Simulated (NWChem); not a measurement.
|  | SMILES | formula | geometry optimised at |
|---|---|---|---|
| A | Cl[Si@@H]([SiH2]Cl)O | Si2H4OCl2 | B3LYP/6-31G* (spherical d) |
| B | [SiH]([SiH](F)F)(F)F | Si2H2F4 | B3LYP/6-31G* (spherical d) |
| C | F[Si]Cl | SiClF, singlet | PBE-D3(BJ)/def2-SVP |
| D | O(B(F)O)C | CH4BFO2 | PBE0/def2-SVP |

Problem. Rank by static isotropic polarisability, lowest first, as NWChem gives it at PBE/6-31+G*. Flexible species stand in one conformer each, which need not be the lowest.

Solution. D (34.0 bohr³), C (40.2 bohr³), B (48.5 bohr³), A (80.6 bohr³)
